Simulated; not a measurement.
A made-up structure of CH₂BClF (charge -1), singlet:

C1  (-0.009, 0.835, 0.047)
B2  (0.128, -0.594, 0.017)
F3  (1.208, -1.340, 0.424)
Cl4  (-1.212, -1.733, -0.614)
H5  (0.786, 1.480, 0.420)
H6  (-0.258, -0.538, 1.099)
(Å)

It is relaxed with PBE-D4/def2-SVPD and then PBE0-D4/def2-TZVPD. Atoms count as bonded within 1.22 times the sum of their covalent radii (H–H: 0.88 Å). The end point is not checked to be a true minimum.

Task: Does its bonding change? (A judgement: the text doesn't fix the answer.)

Result: Computed: Yes. Formed: C1–H6; broken: B2–H6.

Where it ends: The first stage lowers the energy by 3.76 eV in 14 steps. It ends as CH₂BClF ([CH2][B]([F])[Cl]), total charge -1:
```
6
angstrom
C 0.0576 0.4517 0.5642
B 0.2742 -0.8493 -0.0044
F 1.4764 -1.4407 -0.3082
Cl -1.1199 -2.0120 -0.4474
H 0.8857 1.1134 0.8150
H -0.9313 0.8476 0.7750
```

Labels in which every atom is bracketed show which atoms are joined, not bond orders.

For scale, one of the runs: PBE0-D4/def2-TZVPD relaxation, 178 basis functions, launched by `dft run in.yaml --threads 2 --pin off --events-out ev --progress --plain --max-ram 4352MiB`. Hardware: 2 CPU threads of an Intel Xeon 6975P-C, shared host. Wall time about 25 s.
